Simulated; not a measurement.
Species: Tc4+. Configuration: [Kr] 4d3.

All-electron calculation, scalar-relativistic Kohn-Sham, PBE, spin-unpolarised, spherical densities, finite nucleus; Fermi nuclear charge, rms radius 4.4112 fm. Program: a radial shooting solver on a logarithmic mesh with Libxc functionals.

Energy parts (eV):
| part | energy |
|---|---|
| total | -116521.405 |
| kinetic | 120319.359 |
| electron-nucleus | -278986.874 |
| Hartree | 45596.858 |
| exchange-correlation | -3450.748 |

Orbitals (lengths in bohr, moments of r in powers of bohr):
orbital  occ.  eigenvalue (eV)      <r^4>
1s          2        -20915.64  6.520e-06
2s          2        -3025.151   0.001197
2p          6        -2712.518  0.0008577
3s          2        -566.0490    0.06022
3p          6        -463.4063    0.06597
3d         10        -297.3552    0.06983
4s          2        -119.1741      2.247
4p          6         -90.5429      3.375
4d          3         -49.1220      9.776
5s          0         -38.0175      62.22
5p          0         -30.6568      102.7

The highest occupied level is 4d at -49.122 eV. The electron density at the nucleus is 1.023e+05 e/bohr^3 (large components only). For comparison, the ionisation energy in NIST's Atomic Spectra Database is 57 eV (theoretical). In exact Kohn-Sham theory the highest level is minus the ionisation energy, but local and semilocal functionals leave it too shallow, through self-interaction and a potential that decays too fast; potentials with the right tail come closer.

Beside tabulated values, note that spin-unpolarised runs miss the spin-polarisation part of the exchange energy of open shells.

Run time: the run behind this took 0.09 s of wall time on one thread (processor not recorded).
